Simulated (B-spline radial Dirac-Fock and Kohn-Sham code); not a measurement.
**Ra³⁶⁺: eigenvalues, ΔSCF and the reference**

System: the Ra³⁶⁺ ion, [Kr] 4d10 4f6.

The density-functional columns are spherical, spin-unpolarised Dirac-Kohn-Sham results without Breit or QED terms: −ε is minus the orbital energy of the initial state and ΔSCF the difference of two total energies. The reference in the last column comes from Dirac-Fock ΔSCF + Breit + QED. All numbers are from an atomic code on a B-spline grid, in eV; a selection of levels is shown. For the 1s level of heavy atoms much of the gap between ΔSCF and the reference is the Breit and QED part, -630.3 eV here; for other levels the error of the functional can be larger.

```
level    LDA −ε  LDA ΔSCF  Dirac-Fock
   1s  105175.2  105914.9    105291.5
   2s   20410.6   20569.7     20613.8
2p1/2   19723.1   19924.0     19860.2
2p3/2   16650.3   16814.9     16820.0
   3s    6056.9    6118.6      6181.7
3p1/2    5742.7    5808.2      5844.6
3p3/2    5037.8    5096.9      5139.4
3d3/2    4527.3    4595.4      4605.1
3d5/2    4380.8    4446.7      4461.0
   4s    2388.1    2421.2      2455.3
4p1/2    2247.7    2281.0      2303.7
4p3/2    2047.1    2078.1      2102.7
4d3/2    1820.7    1852.4      1858.3
4d5/2    1781.1    1812.1      1819.1
   4f    1488.7    1521.7      1519.5
```

Values without a named source are computed, but for edge energies of neutral atoms, which are taken from tables.
